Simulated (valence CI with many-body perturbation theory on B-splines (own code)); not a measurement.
## Hyperfine factors and g values of Ds LXXII

Computed by valence CI with perturbative core correlation (CI+MBPT): three valence electrons over a frozen Dirac-Fock core [Kr], radial functions for each j: 9 s, 9 p, 10 d, 8 f, 5 g, 3 h, 1 i, with the one-electron correlation potential Σ1, the two-electron term Σ2, the three-electron term Σ3, Breit, model QED; selected CI, second order for the rest (own B-spline code, finite nucleus).

The last digits are not significant, and no measured levels were compared; by estimate large intervals hold to a few tenths of a per cent, small ones and those within an open d or f shell to about a per cent. The list stops below the first excitations out of the core. Only levels of the ground parity were solved; by the run's estimate the other parity begins above the list, which can be wrong where configurations are misplaced.

A/g_I is the dipole constant over the nuclear g factor μ/I (μ in nuclear magnetons, uniformly magnetised nucleus), B/Q the quadrupole constant per barn. Both hold the static response of the core; the bare values leave it out. Large factors of s and p1/2 electrons are usually good to 5 to 10 %; those of open d and f shells near neutrality can be off by tens of per cent, and small factors of p3/2, d and f electrons come from cancelling terms and can be off by a factor of two or in sign, in half-filled shells by more. B is blank for J = 1/2, where it vanishes, and for nearly pure S terms. Energies count from the lowest level.

Levels are named by their leading jj configuration (3d3/2^4 stands for four electrons in 3d with j = 3/2), which in mixed levels can hold well under half, so a name can repeat and another be missing. Letters in brackets count levels of one name in rising energy.

```csv
Level,E (cm⁻¹),g,A/g_I (MHz),A/g_I bare,B/Q (MHz/b),B/Q bare
(4d3/2^3) J=3/2,0,0.764,145000,144000,-118000,-115000
(4d3/2^2 4d5/2) J=5/2 [a],1132000,1.059,78300,79600,-66400,-64900
(4d3/2^2 4d5/2) J=3/2,1160900,1.143,61100,63400,-11900,-11400
(4d3/2^2 4d5/2) J=9/2,1187500,1.016,90900,92000,113000,108000
(4d3/2^2 4d5/2) J=7/2,1192200,1.024,88100,89200,49400,47100
(4d3/2^2 4d5/2) J=1/2,1192400,1.754,-80900,-72600,,
(4d3/2^2 4d5/2) J=5/2 [b],1328300,1.187,51400,54200,190000,183000
```

Timing: the calculation behind this took 55 s on one thread of Arm Neoverse V1. The host was shared with other jobs.
